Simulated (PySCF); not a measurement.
Isomers C6H10Si:

A. `C1[C@@H](C=C)C=C1[SiH3]`
B. `C(=C)(C)[SiH2]C1C=C1`
C. `C(=C\[SiH2]CC#C)/C`
D. SMILES C#C/C=C/[SiH](C)C

Spectrum 1. ¹H NMR (400 MHz, computed): δ 6.96 (m, 1H), 6.28 (m, 1H), 4.51 (m, 1H), 2.81 (d, 1H), 0.17 (d, 6H). ¹³C{¹H} NMR (computed): δ 156.3 (CH), 132.5 (CH), 89.2 (CH), 88.1 (C), -2.2 (CH3).

Spectrum 2. ¹H NMR (400 MHz, computed): δ 7.41 (m, 2H), 6.16 (br s, 1H), 5.91 (br s, 1H), 4.11 (d, 2H), 2.04 (s, 3H), 0.81 (m, 1H). ¹³C{¹H} NMR (computed): δ 151.3 (C), 133.8 (CH2), 120.3 (CH), 28.2 (CH3), 1.7 (CH).

Spectrum 3. ¹H NMR (400 MHz, computed): δ 7.09 (d, 1H), 6.01 (m, 1H), 5.41 (m, 1H), 5.26 (m, 1H), 4.10 (s, 3H), 3.48 (m, 1H), 2.98 (m, 1H), 2.29 (m, 1H). ¹³C{¹H} NMR (computed): δ 167.7 (CH), 153.3 (C), 150.3 (CH), 121.0 (CH2), 54.5 (CH), 42.4 (CH2).

Spectrum 4. ¹H NMR (400 MHz, computed): δ 7.20 (m, 1H), 5.83 (m, 1H), 4.46 (m, 2H), 2.03 (d, 3H), 1.88 (m, 2H), 1.33 (t, 1H). ¹³C{¹H} NMR (computed): δ 157.7 (CH), 126.0 (CH), 87.1 (C), 74.3 (CH), 27.1 (CH3), 0.9 (CH2).

All values are calculated (PySCF 2.14): geometry from GFN2-xTB, GIAO PBE0/pcSseg-1 shieldings. One conformer, gas phase, non-relativistic Hamiltonian, rapidly exchanging positions averaged.

Shifts are taken against calculated references (same method and geometry level): ¹H, ¹³C against TMS. Where no couplings were computed, multiplicities follow the n + 1 count of equivalent neighbours, and m marks all less simple cases (inequivalent or close neighbours, rings, F or P nearby). Shifts are as computed. Against solution values, carbons near 30 ppm lie about +3 ppm off and those near 130 ppm about +5 ppm. Of 1309 compounds with measured shifts, 239 miss one by over three times the rms of a fit or turn the order of signals round; such compounds aren't used in these exercises.

Question: Match each spectrum to its structure.

Answer: 1–D, 2–B, 3–A, 4–C.

- Spectrum 1 (D): 5 ¹³C signals; δC 156.3 is an alkene CH; δC 132.5 is an alkene CH.
- Spectrum 2 (B): 5 ¹³C signals; δC 151.3 is a fully substituted alkene carbon; δC 133.8 is a terminal =CH2 carbon.
- Spectrum 3 (A): 6 ¹³C signals; δC 153.3 is a fully substituted alkene carbon; δC 150.3 is an alkene CH.
- Spectrum 4 (C): 6 ¹³C signals; δC 157.7 is an alkene CH; δC 126.0 is an alkene CH.

Cost: 4 timed runs behind this (PBE0/pcSseg-1 NMR shielding; inputs of 17 atoms) took 40 to 48 s of wall time each, on one thread of Arm Neoverse N1. The hosts were shared, so the times are rough.
